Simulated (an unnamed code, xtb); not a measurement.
## C2H7FInO+: which of two structures lies lower

Structure a: a singlet given by its coordinates. Structure b: a singlet given by its coordinates. Both are isolated ions in the gas phase, relaxed with PBE-D3(BJ)/def2-SVP.

a (Å):

```xyz
12

C    -2.2897    0.2813   -1.7482
C     1.6893    0.2494    0.1774
F     0.9734   -1.9961   -3.0669
In    0.9948   -0.8106   -1.5277
O    -1.1254   -0.4840   -2.1568
H    -2.5902    0.9740   -2.5579
H    -2.0011    0.8625   -0.8543
H    -3.1210   -0.4034   -1.4913
H    -1.3018   -1.0323   -2.9520
H     2.6993   -0.1309    0.4150
H     1.7111    1.3209   -0.0959
H     0.9737    0.0493    0.9964
```

Close contacts (Å): C1–O5 1.45, C2–In4 2.12, F3–In4 1.94, In4–O5 2.24, C1–H6 1.11, C1–H7 1.10, C1–H8 1.11, C2–H10 1.11, C2–H11 1.11, C2–H12 1.11, O5–H9 0.98.

b (Å):

```xyz
12

C    -0.4127   -0.4487    0.3068
C     0.5420    0.3480   -0.5465
F     3.6541    0.0945   -0.1121
In    3.2109    1.7579    0.7689
O     1.0963    1.5105    0.2063
H     0.0844   -0.8679    1.2038
H    -1.2935    0.1482    0.6215
H    -0.7975   -1.2999   -0.2910
H     1.4413   -0.2256   -0.8381
H     0.0683    0.7656   -1.4574
H     0.3736    2.0948    0.5173
H     3.5091    3.1601    1.6422
```

Close contacts (Å): C1–C2 1.51, C2–O5 1.49, F3–In4 1.93, In4–O5 2.20, C1–H6 1.11, C1–H7 1.11, C1–H8 1.11, C2–H9 1.11, C2–H10 1.11, In4–H12 1.68, O5–H11 0.98.

Q: Which of the two would you expect CCSD(T)/def2-SVP + ΔMP2/def2-TZVPP electronic energies to favour?

A: Structure a; the calculation gives E(b) − E(a) = +9.8 kcal/mol.

Level by level:

```csv
level,geometry,E(b) − E(a) (kcal/mol),departure from the last row (kcal/mol),"job, with rough time for the two"
PBE-D3(BJ)/def2-SVP,PBE-D3(BJ)/def2-SVP,+6.7,−3.2,"optimisation, 1.7 min"
HF/def2-SVP,PBE-D3(BJ)/def2-SVP,+5.5,−4.3,part of the CCSD(T) run
MP2/def2-SVP,PBE-D3(BJ)/def2-SVP,+6.1,−3.7,part of the CCSD(T) run
CCSD(T)/def2-SVP,PBE-D3(BJ)/def2-SVP,+5.5,−4.3,single point
CCSD(T)/def2-SVP + ΔMP2/def2-TZVPP,PBE-D3(BJ)/def2-SVP,+9.8,,"single point, 61 s"
```

The levels shown agree on the order. The largest departure from CCSD(T)/def2-SVP + ΔMP2/def2-TZVPP is that of HF/def2-SVP, 4.3 kcal/mol. Levels run at GFN2-xTB geometries aren't shown. The last row adds to CCSD(T) the change of the MP2 difference between the two basis sets, here +4.3 kcal/mol, a large step that makes the value less sure.

With harmonic frequencies from PBE-D3(BJ)/def2-SVP (ideal gas, rigid rotor, one conformer each, 298.15 K, 1 atm): on the last row, ΔE + ΔZPE = +9.0 kcal/mol. A mode under 50 cm⁻¹ makes harmonic enthalpies and free energies unreliable, so none is given.

The correlated steps freeze 8 core orbitals; the filled d shell of In is correlated, in a basis made for valence electrons. Atoms past krypton carry core potentials in the def2 sets and no spin–orbit term is included. Programs: unnamed code; the last row on 2 threads of Intel(R) Xeon(R) Platinum 8259CL CPU @ 2.50GHz (Skylake/Cascade Lake) on a shared host.

Timing: 14 timed runs behind this (inputs of 12 atoms), on 2 threads of Intel Xeon Platinum 8259CL (Skylake/Cascade Lake). The machines were shared with other jobs. The unnamed code was a development build.
